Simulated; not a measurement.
Reaction (ligand exchange at the Al–Te bond): `[CH3][AlH][Te][SiH3]` + `B[SeH]` → `B[Se][AlH][CH3]` + `[SiH3][TeH]`

Isolated molecules relaxed with PBE0-D4/def2-TZVP; ΔE leaves out vibrations. CCSD(T)/CBS adds triple-zeta CCSD(T) − MP2 to the extrapolated MP2 energy (def2 sets, frozen cores). Functionals use def2-TZVPP. B3LYP here is the variant with VWN-RPA as its local correlation; programs differ in this. def2 core potentials past Kr. For Se, Te outer-core shells are correlated without core-valence functions, which leaves a few kJ/mol of doubt a bond. Scalar relativity is left out up to krypton. Each species was taken in one conformer, which may not be the lowest. Close contacts that the SMILES don't draw, and that count in the energies: H···Al 1.94 Å in `B[Se][AlH][CH3]`.

`[CH3][AlH][Te][SiH3]`:

```xyz
11

C    -0.154   -1.080   -1.390
Al    1.380    0.075   -1.067
Te    1.543    1.606    0.943
Si   -0.672    0.905    1.850
H    -0.644   -0.793   -2.326
H     0.179   -2.116   -1.514
H    -0.905   -1.059   -0.599
H     2.625    0.132   -2.047
H    -0.697   -0.550    2.143
H    -0.887    1.661    3.109
H    -1.767    1.220    0.897
```

`B[SeH]`:

```xyz
5

B    -0.263   -0.171    0.556
Se   -0.307    0.544   -1.203
H     0.753   -0.564    1.032
H    -1.305   -0.193    1.131
H     1.121    0.384   -1.516
```

`B[Se][AlH][CH3]`:

Z-matrix (Å, degrees):
```
Al
Se 1 2.380
B 1 2.400 2 46.3
C 1 1.946 2 118.5 3 -97.2
H 1 1.582 2 115.8 3 94.1
H 1 1.944 2 77.4 3 0.4
H 3 1.188 1 166.6 2 -177.2
H 4 1.094 1 111.5 2 150.8
H 4 1.092 1 112.2 2 28.9
H 4 1.095 1 110.1 2 -90.6
```

`[SiH3][TeH]`:

Cartesian coordinates in Å:
```
Si -0.035 -0.269 -0.590
Te -0.314 1.516 1.130
H -0.825 -1.478 -0.251
H -0.545 0.331 -1.848
H 1.391 -0.645 -0.753
H 0.328 0.545 2.312
```

(1) Is it downhill or uphill in electronic energy at CCSD(T)/CBS, and by how much? (Best estimate.)

(2) What do these levels give: PBE-D4, PBE0-D4, B3LYP-D4, ωB97X-V, B2PLYP, r2SCAN, MP2/def2-TZVPP, SCS-MP2/def2-TZVPP, CCSD/def2-TZVPP, MP2/def2-QZVPP, MP2/CBS(def2), CCSD/CBS(def2)? (Estimate.)

Largest T1 diagnostic among the species: 0.014.

## Answers

(1) Computed: Uphill: ΔE = +4.7 kJ/mol.

(2) The program gave: PBE-D4 2.3, PBE0-D4 5.0, B3LYP-D4 11.8, ωB97X-V 7.5, B2PLYP 9.2, r2SCAN 1.0, MP2/def2-TZVPP 8.4, SCS-MP2/def2-TZVPP 10.4, CCSD/def2-TZVPP 9.1, MP2/def2-QZVPP 7.2, MP2/CBS(def2) 6.9, CCSD/CBS(def2) 7.6 kJ/mol.

In def2-TZVPP, CCSD(T) changes the Hartree–Fock value by −21.5 kJ/mol (the triples alone add −2.9 kJ/mol) and MP2 changes it by −19.3 kJ/mol.

Wall-clock times of runs on species here (5 to 11 atoms): PBE-D4/def2-TZVPP single point (4 runs), 1.3 to 3.3 s each on 2 to 4 threads; B3LYP-D4/def2-TZVPP single point (4 runs), 1.6 to 8 s each on 2 to 4 threads; wB97X-V/def2-TZVPP single point (4 runs), 4.2 to 12 s each on 2 to 4 threads; PBE0-D4/def2-TZVP relaxation (4 runs), 9.5 s to 1.8 min each on 2 to 4 threads; PBE0-D4/def2-TZVP vibrational analysis (2 runs), 31 to 53 s each on 2 threads; CCSD(T)/def2-QZVPP single point, 3.2 min on 2 threads. They ran on Arm Neoverse V1 or Arm Neoverse V2 (where recorded). Some hosts were shared, so the times are rough. The program was a development build.
